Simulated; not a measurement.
Values are calculated unless marked as measured or tabulated.
Hs4+, configuration [Hg] 5f14 6p5.5 6d4 7d0.5 (fractional occupations, a model configuration).

Level of theory: Dirac Kohn-Sham, PBE, spin-unpolarised, spherical densities, point nucleus; open shells fill j = l - 1/2 first (a radial shooting solver on a logarithmic mesh with Libxc functionals).

Energy parts (hartree):
part                        energy
total                  -42960.4215
kinetic                 60008.9026
electron-nucleus      -117630.0338
Hartree                 15313.8537
exchange-correlation     -653.1440

Orbitals (lengths in bohr, moments of r in powers of bohr; r(90%) holds 90 % of the orbital's charge):
| orbital | occ. | eigenvalue (hartree) | <1/r> | <r^2> | r(90%) | <r> |
|---|---|---|---|---|---|---|
| 1s1/2 | 2 | -6414.361 | 173.9 | 0.0001581 | 0.0198 | 0.01044 |
| 2s1/2 | 2 | -1281.747 | 45.85 | 0.002267 | 0.0692 | 0.04296 |
| 2p1/2 | 2 | -1240.248 | 45.51 | 0.001494 | 0.0589 | 0.03382 |
| 2p3/2 | 4 | -914.3880 | 27.52 | 0.002648 | 0.0759 | 0.04655 |
| 3s1/2 | 2 | -340.6917 | 16.13 | 0.01492 | 0.169 | 0.1134 |
| 3p1/2 | 2 | -322.2488 | 15.95 | 0.01317 | 0.161 | 0.1055 |
| 3p3/2 | 4 | -244.0784 | 11.16 | 0.01917 | 0.193 | 0.1282 |
| 3d3/2 | 4 | -217.6298 | 11.06 | 0.01409 | 0.171 | 0.1095 |
| 3d5/2 | 6 | -203.7351 | 10.30 | 0.01562 | 0.179 | 0.1158 |
| 4s1/2 | 2 | -96.27270 | 6.859 | 0.06739 | 0.350 | 0.2439 |
| 4p1/2 | 2 | -87.67791 | 6.716 | 0.06600 | 0.349 | 0.2403 |
| 4p3/2 | 4 | -65.74042 | 5.086 | 0.09056 | 0.407 | 0.2822 |
| 4d3/2 | 4 | -53.02529 | 4.917 | 0.08660 | 0.405 | 0.2742 |
| 4d5/2 | 6 | -49.36642 | 4.647 | 0.09370 | 0.420 | 0.2856 |
| 4f5/2 | 6 | -32.64108 | 4.427 | 0.08152 | 0.405 | 0.2655 |
| 4f7/2 | 8 | -31.58189 | 4.326 | 0.08468 | 0.412 | 0.2709 |
| 5s1/2 | 2 | -25.13507 | 3.144 | 0.2653 | 0.685 | 0.4868 |
| 5p1/2 | 2 | -21.44976 | 3.019 | 0.2787 | 0.706 | 0.4978 |
| 5p3/2 | 4 | -15.37199 | 2.387 | 0.3809 | 0.826 | 0.5824 |
| 5d3/2 | 4 | -10.19162 | 2.177 | 0.4395 | 0.899 | 0.6225 |
| 5d5/2 | 6 | -9.31887 | 2.066 | 0.4775 | 0.938 | 0.6489 |
| 5f5/2 | 6 | -3.34358 | 1.653 | 0.7309 | 1.20 | 0.7897 |
| 5f7/2 | 8 | -3.17771 | 1.609 | 0.7686 | 1.24 | 0.8095 |
| 6s1/2 | 2 | -5.53796 | 1.361 | 1.161 | 1.44 | 1.021 |
| 6p1/2 | 2 | -4.30477 | 1.240 | 1.361 | 1.57 | 1.103 |
| 6p3/2 | 3.5 | -3.14617 | 0.9790 | 1.979 | 1.90 | 1.331 |
| 6d3/2 | 4 | -1.77210 | 0.7548 | 3.227 | 2.47 | 1.690 |
| 6d5/2 | 0 | -1.67085 | 0.7149 | 3.552 | 2.59 | 1.774 |
| 7d3/2 | 0.5 | -0.75344 | 0.3277 | 16.91 | 5.50 | 3.899 |
| 7d5/2 | 0 | -0.73159 | 0.3184 | 17.96 | 5.66 | 4.017 |

The highest occupied level is 7d3/2 at -20.502 eV. The configuration is held as typed, so some empty levels lie below it. The density falls to 0.001 e/bohr^3 at r = 4.00 bohr. Summed over all electrons, <r^2> = 54.11 bohr^2, which gives a Langevin (diamagnetic) susceptibility term of -42.9 x 10^-6 cm^3/mol.

Run time: the calculation behind this took 0.33 s on one thread (processor not recorded).
